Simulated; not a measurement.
Final energies of OSc ([O]=[Sc]) in kcal/mol relative to the state "doublet", each level at its own relaxed geometry (unnamed code in def2-TZVP; correlated levels with the program's default frozen cores; the program runs unrestricted). These are local relaxations, not a global search.

The multiplicity alone is fixed; the levels may sit in different spatial states of the open shells.

CCSD(T) started from a stationary point reached with PBE0/def2-TZVP, and so inherits that basin.

The structure taken as zero, at frozen-core CCSD(T)/def2-TZVP:

```xyz
2

Sc     0.0623    -0.0518    -0.8385
O     -0.0623     0.0518     0.8385
```
Charge 0, spin multiplicity 2.

```csv
state,ends at CCSD(T) as,PBE,r2SCAN,B3LYP (VWN5),PBE0,CCSD(T)
quartet,bonds of the start (C∞v),79.3,69.2,68.1,67.2,76.1
doublet,bonds of the start (C∞v),0.0,0.0,0.0,0.0,0.0
```

Frozen core orbitals: 6, fewer than the noble-gas cores hold.
